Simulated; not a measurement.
Family: Si29H36 with surface Si-H replaced by Si-NH2. Isolated molecules, 0 K electronic values unless said otherwise. Each species was relaxed from one start; no search for lower structures was made at this level.

The LUMO from two functionals at the same geometries (PBE-D3(BJ)/def2-SVP), both: PBE-D3(BJ)/def2-SVP and PBE0-D3(BJ)/def2-SVP.

```json
[
 {"species": "0 of 12 monohydride sites (Si29H36 nanodot)", "PBE-D3(BJ)/def2-SVP (eV)": "-2.43"},
 {"species": "1 of 12 monohydride sites (Si29H35(NH2)1 nanodot, groups spread as far apart as possible)", "PBE-D3(BJ)/def2-SVP (eV)": "-2.38"},
 {"species": "2 of 12 monohydride sites (Si29H34(NH2)2 nanodot, groups spread as far apart as possible)", "PBE-D3(BJ)/def2-SVP (eV)": "-2.35"},
 {"species": "4 of 12 monohydride sites (Si29H32(NH2)4 nanodot, groups spread as far apart as possible)", "PBE-D3(BJ)/def2-SVP (eV)": "-2.25"},
 {"species": "6 of 12 monohydride sites (Si29H30(NH2)6 nanodot, groups spread as far apart as possible)", "PBE-D3(BJ)/def2-SVP (eV)": "-2.21"},
 {"species": "9 of 12 monohydride sites (Si29H27(NH2)9 nanodot, groups spread as far apart as possible)", "PBE-D3(BJ)/def2-SVP (eV)": "-2.18"}
]
```

Problem. What does PBE0-D3(BJ)/def2-SVP give for each?

Solution. 
- 0 of 12 monohydride sites (Si29H36 nanodot): -1.82
- 1 of 12 monohydride sites (Si29H35(NH2)1 nanodot, groups spread as far apart as possible): -1.77
- 2 of 12 monohydride sites (Si29H34(NH2)2 nanodot, groups spread as far apart as possible): -1.75
- 4 of 12 monohydride sites (Si29H32(NH2)4 nanodot, groups spread as far apart as possible): -1.66
- 6 of 12 monohydride sites (Si29H30(NH2)6 nanodot, groups spread as far apart as possible): -1.62
- 9 of 12 monohydride sites (Si29H27(NH2)9 nanodot, groups spread as far apart as possible): -1.58
Over these rows, drawn at random from the members with no instability flagged (it was tested for open shells, ions and some series alone), PBE minus PBE0-D3(BJ): mean -0.60 eV, from -0.61 eV to -0.59 eV.
